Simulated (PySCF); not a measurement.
Ligands exchanged one at a time, In Br-C2H5. All species are isolated molecules in the gas phase. One relaxed conformer stands for each flexible species; it need not be the lowest. Strings in code marks are SMILES.

The S1 excitation (TDA) from two functionals at the same geometries (r2SCAN-D4/def2-SVP), both in PySCF: PBE-D3(BJ)/def2-TZVP and r2SCAN-D4/def2-TZVP. Excitations are Tamm–Dancoff values on a coarser integration grid. The basis has no diffuse functions, so Rydberg states are missing or too high.

```
species                                                                       PBE-D3(BJ)/def2-TZVP (eV)
----------------------------------------------------------------------------  -------------------------
0 of 3 Br replaced by C2H5                                                                         3.63
1 of 3 Br replaced by C2H5 (`C[CH2][In]([Br])[Br]` (C–C–In–Br torsion 175°))                       4.27
2 of 3 Br replaced by C2H5                                                                         3.97
```

Q: What does r2SCAN-D4/def2-TZVP give for each?

A: 
- 0 of 3 Br replaced by C2H5: 4.07
- 1 of 3 Br replaced by C2H5 (`C[CH2][In]([Br])[Br]` (C–C–In–Br torsion 175°)): 4.76
- 2 of 3 Br replaced by C2H5: 4.37
Over these rows, drawn at random from the members with no instability flagged (it was tested for open shells, ions and some series alone), PBE minus r2SCAN-D4: mean -0.45 eV, from -0.48 eV to -0.41 eV.
